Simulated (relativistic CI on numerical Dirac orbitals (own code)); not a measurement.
What each ingredient does to the levels of U⁶⁸⁺

Base calculation: Dirac-Coulomb-Breit CI, separate exchange-only KLI orbitals for each configuration, a model potential for QED, unscaled Slater integrals.

Configuration list (outside the closed core [Ne]): 3s²3p⁶3d⁶, 3s²3p⁵3d⁷, 3s²3p⁴3d⁸, 3s3p⁶3d⁷, 3p⁶3d⁸, 3s3p⁵3d⁸, 3s²3p⁶3d⁵4s, 3s²3p⁶3d⁵4p, 3s²3p⁴3d⁷4s, 3s²3p⁶3d⁵4d, 3s²3p⁴3d⁷4p, 3s²3p⁵3d⁶4s, 3s²3p⁶3d⁵4f, 3s²3p⁴3d⁷4d, 3s²3p⁵3d⁶4p, 3s3p⁵3d⁷4s, 3s²3p⁶3d⁴4s², 3s²3p⁵3d⁶4d, 3s3p⁶3d⁶4s, 3p⁶3d⁷4s, 3s²3p⁶3d⁵5s, 3s²3p⁵3d⁵4s², 3p⁶3d⁷4d, 3s3p⁶3d⁵4s². Levels of other configurations are missing.

The lowest level and the first level of each name with at least 55 % of one term (blank where a level has no safe partner in the second run):

| Level | Base (eV) | Shift (eV) |
| --- | --- | --- |
| 3s²3p⁶3d⁶ ³F4 | 0.000 | 0.000 |
| 3s²3p⁶3d⁶ ³P0 | 38.529 | +0.192 |
| 3s²3p⁶3d⁶ ³H6 | 197.913 | -0.258 |
| 3s²3p⁶3d⁶ ³G5 | 198.546 | -0.180 |
| 3s²3p⁶3d⁶ ³P1 | 232.536 | +0.190 |
| 3s²3p⁶3d⁶ ³F3 | 233.078 | +0.099 |
| 3s²3p⁶3d⁶ ⁵D2 | 383.222 | -0.037 |
| 3s²3p⁶3d⁶ ⁵D0 | 386.629 | -0.223 |
| 3s²3p⁶3d⁶ ³H5 | 395.126 | -0.261 |
| 3s²3p⁶3d⁶ ¹I6 | 398.464 | -0.349 |
| 3s²3p⁶3d⁶ ¹S0 | 482.990 | +0.158 |
| 3s²3p⁵3d⁷ ⁵G°6 | 622.192 | -0.090 |
| 3s²3p⁵3d⁷ ³P°0 | 637.547 | +1.164 |
| 3s²3p⁵3d⁷ ³F°4 | 658.550 | +0.508 |

At this charge energies of transitions that change n are usually good to better than 1 %, and those within a shell (Δn = 0) to a few per cent.

(1) One thing was changed in a second run, which moved the levels as shown. Which?
A. QED terms removed
B. only the first 3 configurations
C. Breit term removed

Results:

(1) B. Only the first 3 configurations. With fewer configurations the levels that remain lose their mixing partners.

LS names give the leading component of a level, which can be under half, so a name can repeat, a term be missing and a line seem to break the LS rules.

Time and hardware: of two timed runs behind this, the shorter took 0.33 s of wall time and the longer 24 s, on one thread (processor not recorded).
